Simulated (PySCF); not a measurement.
Identify the unknown among the candidates.

All candidates are C8H16.

| technique | computed result |
| --- | --- |
| 13C NMR | chemical shifts (computed TMS as zero) by class: 45.2 (1 C), 38.0 (2 C), 31.3 (2 C), 24.5 (1 C), 22.8 (2 C) ppm [GIAO PBE/pcSseg-1] |
| Rotational structure | rotational constants A, B, C: 2.850, 1.700, 1.293 GHz [PBE0-D3(BJ)/def2-SVP] |
| 1H NMR | chemical shifts (computed TMS as zero) by class: 1.68 (2 H), 1.53 (2 H), 1.53 (2 H), 1.25 (2 H), 1.09 (2 H), 0.95 (6 H) ppm [GIAO PBE/pcSseg-1] |
| Polarisability | 93.3 au [CAM-B3LYP/def2-SVPD] |
| UV, strongest line | among the 10 lowest singlet transitions: S9 at 8.95 eV (139 nm, f = 0.089) [TDDFT CAM-B3LYP/def2-SVPD] |
| Valence photoelectron | vertical ionisation energy: 10.22 eV [ΔSCF CAM-B3LYP/def2-SVPD] |
| Triplet | lowest triplet excitation (Tamm–Dancoff): 7.97 eV [TDA CAM-B3LYP/def2-SVPD] |
| Dipole | 0.10 D [CAM-B3LYP/def2-SVPD] |
| UV, first state | lowest singlet excitation: 8.18 eV (152 nm, f = 0.001) [TDDFT CAM-B3LYP/def2-SVPD] |

The electronic properties come from PySCF, for the isolated species, density fitting. Levels stand in brackets. Geometry: PBE0-D3(BJ)/def2-SVP, one conformer, isolated molecule. NMR values are class means; diastereotopic atoms form classes of their own.

Problem. Which candidate is it?
A. `C=CC[C@@H](C)C(C)C`
B. `C[C@@H]1CCC[C@@H](C)C1`
C. `C=C(C)CC(C)(C)C`

Solution. B. It is `C[C@@H]1CCC[C@@H](C)C1`. Numbering: `[CH3:1][C@@H:2]1[CH2:3][CH2:4][CH2:5][C@@H:6]([CH3:7])[CH2:8]1`. Its formula, C8H16, gives 1 degree of unsaturation: 1 ring and 0 π bonds in the structure found. 8 carbons fall into 5 classes; from least to most shielded: ring CH2 carbon [C8] (45.2 ppm), ring CH2 carbon [C3/C5] (38.0 ppm, 2 C, up to 4.4 ppm apart in this geometry), sp3 CH carbon [C2/C6] (31.3 ppm, 2 C, up to 2.8 ppm apart in this geometry), ring CH2 carbon [C4] (24.5 ppm), methyl carbon [C1/C7] (22.8 ppm, 2 C, up to 5.8 ppm apart in this geometry). Hydrogen classes from least to most shielded: 2 H on 2 sp3 CH carbons, C2/C6 (1.68 ppm), 2 H on 2 ring CH2 carbons, C3/C5 (1.53 ppm), 2 H on a ring CH2 carbon, C4 (1.53 ppm), 2 H on a ring CH2 carbon, C8 (1.25 ppm), 2 H on 2 ring CH2 carbons, C3/C5 (1.09 ppm, a mean of values up to 0.7 ppm apart in this geometry), 6 H on 2 methyl carbons, C1/C7 (0.95 ppm, a mean of values up to 1.0 ppm apart in this geometry). The optimised geometry has point group C1 and is an asymmetric top.

The others, at the same levels:
- `C=C(C)CC(C)(C)C` fails: it has 6 carbon classes against 5; its computed 13C shifts are 152.0 (1 C), 119.7 (1 C), 54.4 (1 C), 34.6 (1 C), 31.9 (3 C), 29.7 (1 C) ppm, 1H shifts are 5.29 (1 H), 4.85 (1 H), 1.87 (2 H), 1.86 (3 H), 0.95 (9 H) ppm and lowest singlet excitation is 6.71 eV (185 nm, f = 0.161) (against 8.18 eV).
- `C=CC[C@@H](C)C(C)C` fails: it has 8 carbon classes against 5; its computed 13C shifts are 148.5 (1 C), 121.6 (1 C), 42.9 (1 C), 39.1 (1 C), 37.5 (1 C), 24.0 (1 C), 20.4 (1 C), 16.1 (1 C) ppm, 1H shifts are 5.86 (1 H), 5.28 (1 H), 5.26 (1 H), 2.41 (1 H), 1.53 (1 H), 1.35 (1 H), 1.25 (1 H), 1.03 (3 H), 0.94 (3 H), 0.77 (3 H) ppm and lowest singlet excitation is 7.27 eV (171 nm, f = 0.032) (against 8.18 eV).

Each candidate is one conformer, not necessarily the lowest. Dipoles, sizes and rotational constants follow the conformer. The torsions of the flexible species, by atom-mapped SMILES:
- `[CH2:1]=[C:2]([CH3:3])[CH2:4][C:5]([CH3:6])([CH3:7])[CH3:8]`: C1–C2–C4–C5 -87°, C2–C4–C5–C6 66°
- `[CH2:1]=[CH:2][CH2:3][C@@H:4]([CH3:5])[CH:6]([CH3:7])[CH3:8]`: C1–C2–C3–C4 -121°, C2–C3–C4–C5 67°, C3–C4–C6–C7 -56°

The conformers of `C[C@@H]1CCC[C@@H](C)C1` aren't listed.

Wall times with 24 atoms in the input: PBE/pcSseg-1 NMR shielding (3 runs), 47 to 62 s each; PBE0-D3(BJ)/def2-SVP geometry optimisation, 85 s; TDDFT CAM-B3LYP/def2-SVPD (3 runs), 2.8 to 11 min each. They ran on one thread (processor not recorded). This isn't a like-for-like benchmark.
